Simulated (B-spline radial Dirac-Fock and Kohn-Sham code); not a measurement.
Internal conversion coefficients of Ac at 32.9 keV

Z = 89 (actinium), transition energy 32.9 keV. The computed values come from an atomic code on a B-spline grid: a Dirac-Hartree-Slater potential of the neutral atom with a Latter tail (no hole, which puts coefficients of high multipoles low close above an edge), finite nucleus with surface currents. The K shell is not open to conversion at this energy. Subshells that would emit electrons below 1 keV are left out.

Input file task.json (cfg lists n, l and occupation; rrms is the nuclear radius in fm):

```json
{"items": [{
  "Z": 89,
  "q": 0,
  "cfg": [[1, 0, 2], [2, 0, 2], [2, 1, 6], [3, 0, 2], [3, 1, 6], [3, 2, 10], [4, 0, 2], [4, 1, 6], [4, 2, 10], [4, 3, 14], [5, 0, 2], [5, 1, 6], [5, 2, 10], [6, 0, 2], [6, 1, 6], [6, 2, 1], [7, 0, 2]],
  "A": 227,
  "rrms": 5.6697,
  "do": "conversion",
  "gamma": [32.9],
  "edges": {"L1": 19840.0, "L2": 19083.0, "L3": 15871.0, "M1": 5002.0, "M2": 4656.0, "M3": 3909.0, "M4": 3370.0, "M5": 3219.0, "N1": 1269.0, "N2": 1080.0, "N3": 890.0, "N4": 675.0, "N5": 639.0, "N6": 319.0, "N7": 319.0, "O1": 272.0, "O2": 215.0, "O3": 167.0, "O4": 80.0, "O5": 80.0}
}]}
```

Run with: `python xray2_run.py task.json out`

```tsv
subshell	electron energy (keV)	E3	E5	M1	M4	M5
L1	13.06	936	152000	61.5	859000	8.14e+06
L2	13.82	57100	1.93e+07	7.08	39900	435000
L3	17.03	54800	2.41e+07	0.453	2.65e+07	7.07e+08
M1	27.90	403	242000	14.6	783000	1.72e+07
M2	28.24	20300	2.35e+07	1.85	48400	1.09e+06
M3	28.99	18000	1.71e+07	0.117	1.23e+07	5.48e+08
M4	29.53	1980	7.94e+07	0.0142	169000	8.99e+06
M5	29.68	3250	7.94e+07	0.00757	2.58e+06	3.40e+08
total		173000	3.26e+08	91.5	4.94e+07	2.01e+09
```

**Question.** For a pure M4 transition, what fraction of decays emits a photon?

**Answer.** 1/(1 + α) = 2.02e-08 with the total α = 4.94e+07; the total includes the outer subshells that are not listed.
